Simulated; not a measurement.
Np+, configuration [Rn] 5f4 6d0.5 7s1 7p0.5 (fractional occupations, a model configuration). Calculated with a radial shooting solver on a logarithmic mesh with Libxc functionals: Dirac Kohn-Sham, PBEsol, spin-unpolarised, spherical densities, point nucleus; open shells fill j = l - 1/2 first.

Unscreened Slater integrals over Kohn-Sham orbitals (eV). Large and small components are both included. Empty in this configuration: 5f7/2.

\begin{tabular}{lr}
integral & value \\ \hline
F0(7p1/2,7p1/2) & 5.5252 \\
F0(7p1/2,6d3/2) & 6.4421 \\
G1(7p1/2,6d3/2) & 2.0810 \\
F0(7p1/2,7s1/2) & 6.0057 \\
G1(7p1/2,7s1/2) & 3.8921 \\
F0(7p1/2,5f5/2) & 7.0269 \\
G2(7p1/2,5f5/2) & 0.38909 \\
F0(7p1/2,5f7/2) & 7.0100 \\
G4(7p1/2,5f7/2) & 0.36411 \\
F0(6d3/2,6d3/2) & 8.8436 \\
F2(6d3/2,6d3/2) & 4.6284 \\
F0(6d3/2,7s1/2) & 7.4381 \\
G2(6d3/2,7s1/2) & 2.7693 \\
F0(6d3/2,5f5/2) & 10.893 \\
F2(6d3/2,5f5/2) & 3.7228 \\
G1(6d3/2,5f5/2) & 2.4575 \\
G3(6d3/2,5f5/2) & 1.7639 \\
F0(6d3/2,5f7/2) & 10.837 \\
F2(6d3/2,5f7/2) & 3.7951 \\
G3(6d3/2,5f7/2) & 1.8633 \\
G5(6d3/2,5f7/2) & 1.3748 \\
F0(7s1/2,7s1/2) & 6.7065 \\
F0(7s1/2,5f5/2) & 8.3924 \\
G3(7s1/2,5f5/2) & 0.59930 \\
F0(7s1/2,5f7/2) & 8.3654 \\
G3(7s1/2,5f7/2) & 0.64073 \\
F0(5f5/2,5f5/2) & 18.098 \\
F2(5f5/2,5f5/2) & 8.8393 \\
F4(5f5/2,5f5/2) & 5.7098 \\
F0(5f5/2,5f7/2) & 17.832 \\
F2(5f5/2,5f7/2) & 8.6909 \\
F4(5f5/2,5f7/2) & 5.6079 \\
G2(5f5/2,5f7/2) & 8.6813 \\
G4(5f5/2,5f7/2) & 5.6030 \\
G6(5f5/2,5f7/2) & 4.0888 \\
F0(5f7/2,5f7/2) & 17.575 \\
F2(5f7/2,5f7/2) & 8.5543 \\
F4(5f7/2,5f7/2) & 5.5155 \\
F6(5f7/2,5f7/2) & 4.0231 \\
\end{tabular}

Run time: the calculation behind this took 0.25 s of wall time on one thread (processor not recorded).
